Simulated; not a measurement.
Correlation energies from several functionals, in hartree. Species: Rf2+ [Rn] 5f14 7s2; B4+ 1s1. All-electron calculation, non-relativistic Kohn-Sham, exchange-only LDA, spin-polarised, spherical densities, point nucleus. Program: a radial shooting solver on a logarithmic mesh with Libxc functionals. Every spin shell is full or empty, so the densities are truly spherical. Functionals are evaluated on that one density, not self-consistently.

functional	Rf2+	B4+
PW92	-11.117	-0.040457
VWN5	-11.160	-0.040386
Wigner	-5.5501	0
Chachiyo	-11.008	-0.040032
PBE	-6.6899	-0.0061957
PBEsol	-7.4462	-0.0086990
LYP	-5.7070	0
OP (B88)	-5.6225	0
revTPSS	-6.7348	0
r2SCAN	-6.7704	0
Tao-Mo	-6.5726	0

Cost: of two timed runs behind this, the shorter needed 0.04 s of wall time and the longer 0.31 s, on one thread of Arm Neoverse V2. The hosts were shared with other jobs, which can slow a run.
